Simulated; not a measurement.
Db, 105 electrons, occupied as [Rn] 5f14 6d2 7s2 7p1 (not the ground configuration). All-electron calculation, scalar-relativistic Kohn-Sham, BLYP, spin-polarised, spherical densities, point nucleus; open shells are filled with parallel spins first (spin-orbit coupling, left out, can overturn this in heavy ions). Program: a radial shooting solver on a logarithmic mesh with Libxc functionals.

Local quantities along the radius. ELF = 1/(1 + alpha^2) is the electron localisation function; alpha = (tau - tau_W)/tau_unif compares the Pauli kinetic energy density with that of the uniform gas (summed over spins); 4 pi r^2 rho is in e/bohr; r v_xc is r times the local exchange-correlation potential of spin up (hartree bohr). tau is taken from the large components.

r (bohr)    ELF    alpha  4 pi r^2 rho   r v_xc
0.001096  1.000  0.01959         52.18  -0.2082
0.001533  0.999  0.02605         72.92  -0.2453
0.002129  0.999  0.03668         97.43  -0.2891
0.002979  0.997  0.05681         124.4  -0.3404
0.004168  0.990  0.09868         147.8  -0.3946
0.005787  0.964   0.1937         159.7  -0.4443
0.008097  0.837   0.4416         155.4  -0.4844
0.01124   0.510   0.9805         141.0  -0.5116
0.01573   0.334    1.413         139.0  -0.5491
0.02201   0.528   0.9461         171.0  -0.6727
0.03056   0.742   0.5895         211.0  -0.8229
0.04276   0.644   0.7442         202.5  -0.8923
0.05936   0.353    1.353         170.6  -0.9022
0.08306   0.568   0.8716         198.7   -1.106
0.1162    0.663   0.7124         198.9   -1.242
0.1613    0.331    1.422         141.8   -1.177
0.2258    0.640   0.7500         160.8   -1.458
0.3159    0.590   0.8340         114.8   -1.434
0.4386    0.317    1.468         61.39   -1.252
0.6137    0.642   0.7470         59.34   -1.475
0.852     0.499    1.003         36.70   -1.383
1.192     0.494    1.013         18.56   -1.263
1.668     0.408    1.205         7.493   -1.087
2.316     0.261    1.684         2.835  -0.9279
3.241     0.450    1.105         1.366  -0.8430
4.535     0.410    1.200        0.5305  -0.7078
6.295     0.209    1.947        0.1418  -0.5250
8.809     0.057    4.068       0.02288  -0.3483
12.23     0.004    15.43      0.001836  -0.2310

On this mesh the ELF has minima near r = 0.016, 0.059, 0.16, 0.44, 2.3 bohr, which separate the shells, and maxima near 0.031 (0.74), 0.098 (0.69), 0.27 (0.71), 0.61 (0.64), 1.2 (0.49), 3.8 (0.48).

Self-consistent cycle (total energy in hartree, residual of the potential): 1: -39518.42912, 2e+01; 2: -39523.43338, 9e+00; 3: -39521.91217, 2e+00; 4: -39521.08442, 2e-01; 5: -39521.10774, 4e-02; 6: -39521.11278, 1e-02; 7: -39521.11272, 5e-03; 8: -39521.11275, 2e-03; 9: -39521.11277, 5e-04; 10: -39521.11276, 4e-05; 11: -39521.11276, 4e-05; 12: -39521.11276, 6e-08; 13: -39521.11276, 3e-08; 14: -39521.11276, 1e-09.

The calculation behind this needed 0.5 s of wall time on one thread (processor not recorded).
